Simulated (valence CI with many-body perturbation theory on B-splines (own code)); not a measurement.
**Ds XXIX: electric-dipole lines**

Method: valence CI with perturbative core correlation (CI+MBPT): four valence electrons over a frozen Dirac-Fock core [Xe] 4f14 5d10, radial functions for each j: 7 s, 7 p, 7 d, 7 f, 4 g, 2 h, with the one-electron correlation potential Σ1, the two-electron term Σ2, the three-electron term Σ3, Breit, model QED; selected CI, second order for the rest, scaled by the run's own slope (own B-spline code, finite nucleus).

The last digits are not significant, and no measured levels were compared; by estimate large intervals hold to a few tenths of a per cent, small ones and those within an open d or f shell to about a per cent. The start configuration was taken from a lighter ion of the sequence.

Lines 1 to 50 of 563 in falling wavelength, among levels below 289730 cm⁻¹, chosen from the strongest by gf and those to the six lowest levels. Wavelengths and rates use the calculated energies. Electric multipoles are in the length gauge, E1 and E2 with the static RPA response of the core. Weak lines are less certain than strong ones. Lines between different terms over intervals too small for the method are left out, as are lines whose strength nearly cancels. Where a level lies close to another of its J and parity, the split of strength between their lines is uncertain. The highest levels of a list are the least certain.

Levels are named by their leading jj configuration (3d3/2^4 stands for four electrons in 3d with j = 3/2), which in mixed levels can hold well under half, so a name can repeat and another be missing. Letters in brackets count levels of one name in rising energy.

```
λ vac (nm)                       Upper                       Lower   A (s⁻¹)  S (a.u.) with core polarisation  S without
     799.3  (5f5/2 5f7/2^2 6s) J=7 [c]      (5f5/2 5f7/2 6s^2) J=6  1.69e+02                         6.40e-04   9.47e-04
     758.7      (5f5/2 5f7/2^2 6s) J=9   (5f5/2^2 5f7/2^2) J=8 [c]  4.70e+02                         1.93e-03   2.83e-03
     734.0  (5f5/2 5f7/2^2 6s) J=6 [c]   (5f5/2^2 5f7/2^2) J=5 [c]  2.84e+02                         7.20e-04   1.06e-03
     682.5            (5f5/2^3 6s) J=4               (5f5/2^4) J=4  6.17e+01                         8.71e-05   1.30e-04
     680.5   (5f5/2^2 5f7/2^2) J=8 [c]  (5f5/2 5f7/2^2 6s) J=8 [a]  2.25e+02                         5.96e-04   8.75e-04
     640.8        (5f7/2^3 6s) J=4 [a]     (5f5/2 5f7/2^3) J=5 [c]  1.12e+03                         1.30e-03   1.93e-03
     639.2     (5f5/2 5f7/2^3) J=8 [b]            (5f7/2^3 6s) J=8  7.33e+02                         1.61e-03   2.36e-03
     617.1            (5f7/2^3 6s) J=6     (5f5/2 5f7/2^3) J=5 [b]  3.12e+02                         4.71e-04   6.87e-04
     592.2               (5f7/2^4) J=5        (5f7/2^3 6s) J=5 [b]  4.68e+02                         5.27e-04   7.80e-04
     583.6  (5f5/2 5f7/2^2 6s) J=5 [b]   (5f5/2^2 5f7/2^2) J=6 [c]  5.12e+02                         5.53e-04   8.16e-04
     567.6  (5f5/2^2 5f7/2 6s) J=3 [c]     (5f5/2^3 5f7/2) J=4 [b]  1.19e+03                         7.49e-04   1.10e-03
     539.8  (5f5/2^2 5f7/2 6s) J=4 [d]     (5f5/2^3 5f7/2) J=5 [c]  1.01e+03                         7.04e-04   1.04e-03
     529.1      (5f5/2 5f7/2 6s^2) J=5  (5f5/2^2 5f7/2 6s) J=6 [c]  5.94e+02                         4.78e-04   7.05e-04
     524.5  (5f5/2 5f7/2^2 6s) J=4 [d]   (5f5/2^2 5f7/2^2) J=5 [c]  1.47e+03                         9.41e-04   1.38e-03
     522.7   (5f5/2^2 5f7/2^2) J=7 [c]  (5f5/2 5f7/2^2 6s) J=8 [a]  3.91e+02                         4.13e-04   6.10e-04
     475.3        (5f7/2^3 6s) J=2 [b]     (5f5/2 5f7/2^3) J=2 [d]  1.36e+03                         3.61e-04   5.23e-04
     454.1  (5f5/2 5f7/2^2 6s) J=8 [b]   (5f5/2^2 5f7/2^2) J=8 [c]  2.31e+03                         1.82e-03   2.66e-03
     429.8            (5f5/2^3 6s) J=1               (5f5/2^4) J=2  5.35e+03                         6.29e-04   9.26e-04
     413.1   (5f5/2^2 5f7/2^2) J=4 [h]  (5f5/2 5f7/2^2 6s) J=5 [e]  2.88e+03                         9.00e-04   1.32e-03
     408.8        (5f7/2^3 6s) J=3 [c]     (5f5/2 5f7/2^3) J=4 [f]  1.90e+03                         4.49e-04   6.54e-04
     406.6  (5f5/2 5f7/2^2 6s) J=5 [b]   (5f5/2^2 5f7/2^2) J=6 [b]  1.31e+03                         4.77e-04   7.05e-04
     406.5   (5f5/2^2 5f7/2^2) J=5 [d]  (5f5/2^2 5f7/2 6s) J=4 [d]  1.59e+03                         5.80e-04   8.50e-04
     401.9           (5f7/2^4) J=2 [a]        (5f7/2^3 6s) J=2 [a]  2.57e+03                         4.12e-04   6.19e-04
     398.9  (5f5/2^2 5f7/2 6s) J=5 [c]     (5f5/2^3 5f7/2) J=4 [b]  1.97e+03                         6.79e-04   9.94e-04
     386.9     (5f5/2^3 5f7/2) J=2 [a]            (5f5/2^3 6s) J=1  9.78e+02                         1.40e-04   2.04e-04
     378.6  (5f5/2 5f7/2^2 6s) J=5 [a]   (5f5/2^2 5f7/2^2) J=5 [a]  1.25e+03                         3.69e-04   5.43e-04
     378.4        (5f7/2^3 6s) J=3 [a]   (5f5/2^2 5f7/2^2) J=2 [f]  2.42e+03                         4.52e-04   6.69e-04
     376.0  (5f5/2^2 5f7/2 6s) J=4 [d]     (5f5/2^3 5f7/2) J=4 [c]  3.00e+03                         7.08e-04   1.04e-03
     374.7            (5f5/2^3 6s) J=5               (5f5/2^4) J=4  6.54e+01                         1.87e-05   2.74e-05
     374.5   (5f5/2^2 5f7/2^2) J=7 [c]  (5f5/2 5f7/2^2 6s) J=6 [a]  1.54e+03                         5.98e-04   8.72e-04
     374.0        (5f7/2^3 6s) J=5 [b]     (5f5/2 5f7/2^3) J=6 [c]  3.41e+03                         9.69e-04   1.42e-03
     353.2        (5f5/2^3 6s) J=2 [a]               (5f5/2^4) J=2  6.88e+03                         7.48e-04   1.11e-03
     352.3  (5f5/2^2 5f7/2 6s) J=3 [d]     (5f5/2^3 5f7/2) J=4 [b]  1.84e+03                         2.77e-04   4.14e-04
     344.8   (5f5/2^2 5f7/2^2) J=4 [f]  (5f5/2 5f7/2^2 6s) J=4 [a]  1.58e+03                         2.88e-04   4.28e-04
     343.2        (5f7/2^3 6s) J=2 [b]     (5f5/2 5f7/2^3) J=3 [d]  3.80e+03                         3.79e-04   5.59e-04
     340.9   (5f5/2^2 5f7/2^2) J=4 [d]  (5f5/2^2 5f7/2 6s) J=3 [d]  1.68e+03                         2.95e-04   4.31e-04
     336.1     (5f5/2 5f7/2^3) J=6 [c]  (5f5/2 5f7/2^2 6s) J=5 [d]  1.94e+03                         4.72e-04   7.02e-04
     327.4  (5f5/2 5f7/2^2 6s) J=4 [f]   (5f5/2^2 5f7/2^2) J=3 [e]  5.02e+03                         7.82e-04   1.16e-03
     326.2        (5f7/2^3 6s) J=5 [b]     (5f5/2 5f7/2^3) J=6 [b]  1.45e+03                         2.74e-04   4.06e-04
     323.2        (5f7/2^3 6s) J=3 [b]     (5f5/2 5f7/2^3) J=3 [d]  3.92e+03                         4.58e-04   6.65e-04
     318.4  (5f5/2 5f7/2^2 6s) J=7 [c]   (5f5/2^2 5f7/2^2) J=6 [c]  1.70e+03                         4.07e-04   6.08e-04
     315.8     (5f5/2 5f7/2^3) J=6 [b]  (5f5/2 5f7/2^2 6s) J=7 [c]  3.42e+03                         6.91e-04   1.02e-03
     305.7     (5f5/2 5f7/2^3) J=4 [f]        (5f7/2^3 6s) J=4 [a]  4.05e+03                         5.13e-04   7.55e-04
     301.3     (5f5/2^3 5f7/2) J=2 [b]            (5f5/2^3 6s) J=1  4.37e+02                         2.95e-05   4.42e-05
     292.0     (5f5/2 5f7/2^3) J=5 [d]  (5f5/2 5f7/2^2 6s) J=4 [f]  1.97e+03                         2.67e-04   3.85e-04
     291.7   (5f5/2^2 5f7/2^2) J=3 [d]  (5f5/2^2 5f7/2 6s) J=2 [d]  3.43e+03                         2.94e-04   4.31e-04
     290.1  (5f5/2^2 5f7/2 6s) J=5 [d]     (5f5/2^3 5f7/2) J=4 [b]  7.44e+03                         9.86e-04   1.45e-03
     290.0     (5f5/2 5f7/2^3) J=6 [d]        (5f7/2^3 6s) J=5 [b]  7.36e+03                         1.15e-03   1.69e-03
     290.0  (5f5/2^2 5f7/2 6s) J=3 [b]     (5f5/2^3 5f7/2) J=3 [b]  4.68e+03                         3.94e-04   5.81e-04
     287.8  (5f5/2 5f7/2^2 6s) J=6 [c]   (5f5/2^2 5f7/2^2) J=5 [b]  2.74e+03                         4.19e-04   6.23e-04
```

Time and hardware: the run behind this needed 3 min of wall time on one thread of Intel Xeon at 2.3 GHz. The host was shared with other jobs, which can slow a run.
